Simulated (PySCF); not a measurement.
Cost against size for one kind of job: PBE0-D3(BJ)/def2-SVP geometry optimisation, gas phase, def2 core potentials past Kr in PySCF; work: geometry optimisation from a GFN2-xTB start. Hardware: Arm Neoverse V1, one thread (shared host). The host was shared with other jobs, so the times are rough.

```
                      species (SMILES)  atoms  electrons  basis functions  SCF cycles  gradient evaluations  wall time
             [O]=[W-2](=[O])(=[O])=[S]      5        116               92          67                     9       41 s
[O]=[Ru-2](=[O])([Cl])([Cl])([Cl])[Cl]      7        130              131          74                     9    2.1 min
                        C=C[C@@H](C)NC     17         48              139          31                     5          ?
                             C=C(C)CNC     17         48              139          37                     6       40 s
                   CC(C)[O][GeH2][NH2]     17         76              157         141                    20    3.9 min
                     CCC[O][GeH2][NH2]     17         76              157          40                     6       68 s
                         COP(=O)(OC)OC     17         74              161          46                     7    1.8 min
                     C=C(/C=C/C)OC(F)F     17         70              166          76                    12    2.7 min
                     C=Cc1ccc(S)c(F)c1     17         80              179          36                     5       95 s
                 C=C(F)S(=O)(=O)CC1CC1     19         86              189          62                     8    2.7 min
                    CC[C@H](O)C(C)(C)C     24         66              192          26                     4       80 s
                        CC(C)OC(C)(C)C     24         66              192          25                     4       81 s
                          CCC(C)(C)CCO     24         66              192          24                     4       78 s
```

Question: Estimate the withheld figures.

Answer: `C=C[C@@H](C)NC`: 36 s.

Question: With all rows, how does the wall time grow with the number of basis functions N?

Answer: A straight line through log(time) against log(N) has slope 1.2 between N = 92 and 192, and the rows scatter about it by a factor of about 1.7 (standard error of the fit). This is a fit to these rows, whose iteration counts differ, not the method's formal scaling.

Question: Which species took longest, and how many times the shortest run?

Answer: `CC(C)[O][GeH2][NH2]`, at 3.9 min: about 6.5 times the shortest (36 s).
